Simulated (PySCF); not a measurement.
C3H6FNSi, SMILES F/C=C1/CN[SiH2]1. Atoms are numbered in the order given.

```xyz
12

F     -0.4376    -2.5406     0.0000
C      0.5705    -1.6552     0.0000
C      0.3538    -0.3446     0.0000
C      1.3608     0.8078     0.0000
N      0.3716     1.8939     0.0000
Si    -1.0504     0.8957     0.0000
H      1.5481    -2.1547     0.0000
H      2.0171     0.8026    -0.8955
H      2.0171     0.8026     0.8955
H      0.6417     2.8677     0.0000
H     -1.9463     0.9512     1.2000
H     -1.9463     0.9512    -1.2000
```
Charge 0, spin multiplicity 1.

Geometry optimised at r2SCAN-D4/def2-SVP. The structure was generated by enumeration; whether it is a known compound was not checked.

Two levels are set side by side: PBE/pcSseg-1 (PySCF) and B3LYP/pcSseg-1 (PySCF). GIAO shifts against CFCl3 (¹⁹F), NH3 (¹⁵N), TMS (²⁹Si), TMS (¹H), TMS (¹³C) at the same level; non-relativistic, no solvent, atoms listed together averaged. Differences are taken from unrounded values.

```json
[
 {"quantity": "δ(¹⁹F) of F1 (ppm)", "PBE": "-113.6"},
 {"quantity": "δ(¹³C) of C2 (ppm)", "PBE": "160.3"},
 {"quantity": "δ(¹³C) of C3 (ppm)", "PBE": "121.2"},
 {"quantity": "δ(¹³C) of C4 (ppm)", "PBE": "62.0"},
 {"quantity": "δ(¹⁵N) of N5 (ppm)", "PBE": "25.4"},
 {"quantity": "δ(²⁹Si) of Si6 (ppm)", "PBE": "-23.8"},
 {"quantity": "δ(¹H) of H7 (ppm)", "PBE": "7.31"},
 {"quantity": "δ(¹H) of H8, H9 (ppm)", "PBE": "5.05"},
 {"quantity": "δ(¹H) of H10 (ppm)", "PBE": "0.20"},
 {"quantity": "δ(¹H) of H11, H12 (ppm)", "PBE": "6.47"}
]
```

Question: These are the PBE values. What does B3LYP give? (The exact figures need the calculation; the answer reports its results.)

Answer: 
| quantity | B3LYP | PBE minus B3LYP |
|---|---|---|
| δ(¹⁹F) of F1 (ppm) | -110.9 | -2.7 |
| δ(¹³C) of C2 (ppm) | 162.2 | -1.9 |
| δ(¹³C) of C3 (ppm) | 126.1 | -4.9 |
| δ(¹³C) of C4 (ppm) | 59.6 | 2.4 |
| δ(¹⁵N) of N5 (ppm) | 23.8 | 1.7 |
| δ(²⁹Si) of Si6 (ppm) | -25.5 | 1.7 |
| δ(¹H) of H7 (ppm) | 7.23 | 0.08 |
| δ(¹H) of H8, H9 (ppm) | 4.83 | 0.22 |
| δ(¹H) of H10 (ppm) | 0.31 | -0.11 |
| δ(¹H) of H11, H12 (ppm) | 6.09 | 0.38 |

Rough cost on one machine, each run with all the roots and properties that it gave: B3LYP against PBE within a factor of 2.
